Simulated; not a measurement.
Input:

Input:
```yaml
crystal:
  periodic: [false, false, false]
  atoms:
    - {symbol: C, position_ang: [-0.00000000, -0.00000000, -0.69355328]}
    - {symbol: F, position_ang: [0.00000000, 0.00000000, 0.46236885]}
basis:
  gaussian:
    orbitals: aug-cc-pVDZ
total_charge: 1
magnetization: {spin_polarized: false}
correlation: {method: ccsd_t, electrons: outside_noble_gas}
output: {forces: true}
```

Which total energy does the run end on?

-137.17205 Eh (CCSD(T)/aug-cc-pVDZ). The basis has 46 functions.
